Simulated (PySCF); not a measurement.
FH5SSi2. Atoms are numbered in the order given.

```xyz
9

Si    -1.7665     0.2759    -0.0982
S     -0.0997    -0.7759    -0.9659
Si     1.4061     0.2447     0.1203
F      0.9857     0.2695     1.6947
H     -2.1834    -0.3521     1.1816
H     -1.3726     1.6925     0.1386
H     -2.8768     0.2057    -1.0838
H      1.5296     1.6607    -0.3024
H      2.6735    -0.5059    -0.0410
```
Charge 0, spin multiplicity 1.

Geometry: ωB97X-D3(BJ)/def2-SVP. This is a generated structure with no PubChem entry under its InChIKey; it may be hypothetical. One conformer was computed; it need not be the lowest.

The numbers are results of r2SCAN/def2-TZVP in PySCF, not measurements.

ESP charges are fitted to the potential on shells at 1.4 to 2.0 van der Waals radii. Atomic charges (e):

```
atom    IAO  ESP fit  Mulliken  Löwdin  meta-Löwdin
----  -----  -------  --------  ------  -----------
Si1    0.57     0.18      0.25    0.02         0.46
S2    -0.43      ___     -0.33    0.28        -0.39
Si3    1.02     0.32      0.54   -0.08         0.89
F4    -0.54      ___     -0.33   -0.02        -0.50
H5    -0.11      ___     -0.02   -0.04        -0.08
H6    -0.12      ___     -0.02   -0.04        -0.09
H7    -0.11      ___     -0.03   -0.04        -0.08
H8    -0.15    -0.04     -0.03   -0.05        -0.11
H9    -0.13     0.00     -0.03   -0.05        -0.10
```

### Question
Complete the blanks. (Estimate from the structure and the level; the computed values follow.)

### Answer

- S2, ESP fit: -0.20
- F4, ESP fit: -0.21
- H5, ESP fit: -0.01
- H6, ESP fit: -0.03
- H7, ESP fit: -0.01

Computed Mayer and Wiberg (Löwdin basis) orders of the bonds:
| bond | Mayer | Wiberg |
|---|---|---|
| Si1–S2 | 1.07 | 1.52 |
| S2–Si3 | 1.16 | 1.60 |
| Si3–F4 | 1.06 | 1.69 |
| Si1–H5 | 0.94 | 0.97 |
| Si1–H6 | 0.93 | 0.95 |
| Si1–H7 | 0.94 | 0.97 |
| Si3–H8 | 0.93 | 0.95 |
| Si3–H9 | 0.93 | 0.95 |
